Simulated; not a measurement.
Program: an electronic-structure code. Geometries: PBE0-D4/def2-TZVP. ΔE: electronic, gas phase. CBS: MP2 limit from def2 TZ/QZ plus the TZ coupled-cluster correction, frozen cores. This one scheme is used for every species. Functionals use def2-TZVPP. B3LYP here is the variant with VWN-RPA as its local correlation; programs differ in this. HSE06 is defined as in plane-wave codes. def2 core potentials past Kr. For I, In outer-core shells are correlated without core-valence functions, which leaves a few kJ/mol of doubt a bond. One conformer a species, not always the lowest.

Reaction (ligand exchange at the In–S bond): `C[S][In]([Cl])[Cl]` + HI → `[Cl][In]([Cl])[I]` + CH₃SH

Is it downhill or uphill in electronic energy at CCSD(T)/CBS, and by how much? (An estimate is asked.)

The program gave: Downhill: ΔE = -54.6 kJ/mol.

What do these levels give: r2SCAN-D4, B2PLYP, PBE-QIDH, B3LYP, HSE06, CCSD/def2-SVP, SCS-MP2/def2-TZVPP, CCSD/def2-TZVPP, CCSD(T)/def2-TZVPP, MP2/def2-QZVPP, SCS-MP2/def2-QZVPP, HF/CBS(def2)? (An estimate is asked.)

The program gave: r2SCAN-D4 -50.0, B2PLYP -53.7, PBE-QIDH -55.8, B3LYP -54.6, HSE06 -54.5, CCSD/def2-SVP -59.3, SCS-MP2/def2-TZVPP -52.6, CCSD/def2-TZVPP -51.4, CCSD(T)/def2-TZVPP -48.4, MP2/def2-QZVPP -55.6, SCS-MP2/def2-QZVPP -56.1, HF/CBS(def2) -71.6 kJ/mol.

Largest T1 diagnostic among the species: 0.013.

Leaving LDA and LC-ωPBE aside and taking each functional with its dispersion term where it has one, the values, not all of them listed here, spread over 13.8 kJ/mol, from BHLYP-D4 to revPBE-D4. LDA lies +6.1 kJ/mol from PBE without D4. From BLYP to BHLYP (50 % exact exchange), in def2-TZVPP and without D4, ΔE moves by −10.2 kJ/mol.

Wall-clock times of runs on species here (2 to 8 atoms): revPBE-D4/def2-TZVPP single point (4 runs), 0.3 to 2.3 s each; CCSD(T)/def2-SVP single point (4 runs), 0.2 to 6.5 s each; CCSD(T)/def2-QZVPP single point (2 runs), 2.6 to 14 s each; CCSD(T)/def2-TZVPP single point (4 runs), 0.8 s to 3.8 min each. They ran on 2 to 4 threads of various Arm Neoverse and Intel Xeon processors (where recorded). Some hosts were shared, and the program was a development build.
